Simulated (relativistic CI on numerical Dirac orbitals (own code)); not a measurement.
# Slater and spin-orbit integrals, Pa XXXIX

These numbers are calculated, not measured: Dirac-Coulomb-Breit CI, KLI orbitals optimised for each configuration, QED by a radiative potential, unscaled Slater integrals (own radial code, finite nucleus).

Slater integrals F^k, G^k are unscaled and averaged over j, outside the closed core [Ar] 3d10 4p6 4d10; ζ comes from projecting the Hamiltonian with its Breit term on Σ l·s of the shell.

- 4s2.4f7: F^2(4f,4f) = 328530, F^4(4f,4f) = 214580, F^6(4f,4f) = 157060, ζ(4f) = 28434 cm⁻¹; <r>(4f) = 0.3207, <r^2>(4f) = 0.1175 (bohr units).
- 4s2.4f6.5s: F^2(4f,4f) = 331040, F^4(4f,4f) = 216320, F^6(4f,4f) = 158370, ζ(4f) = 28929, G^3(4f,5s) = 44104 cm⁻¹; <r>(4f) = 0.3186, <r^2>(4f) = 0.116, <r>(5s) = 0.5747, <r^2>(5s) = 0.3685 (bohr units).
- 4s2.4f5.5s2: F^2(4f,4f) = 333710, F^4(4f,4f) = 218170, F^6(4f,4f) = 159760, ζ(4f) = 29429 cm⁻¹; <r>(4f) = 0.3165, <r^2>(4f) = 0.1143 (bohr units).

Averages of the first 5 configurations, taken without configuration mixing, which lowers the lowest level and can move excited configurations by several eV; other configurations of the list can lie among them:

| Configuration | Parity | States | Average energy above the lowest level (eV) |
| --- | --- | --- | --- |
| 4s2.4f7 | odd | 3432 | 51.1 |
| 4s2.4f6.5s | even | 6006 | 334.4 |
| 4s2.4f5.5s2 | odd | 2002 | 632.0 |
| 4s.4f8 | even | 6006 | 1083.6 |
| 4f9 | odd | 2002 | 2119.6 |

Run time: the calculation behind this needed 0.99 s (wall time) on one thread (processor not recorded).
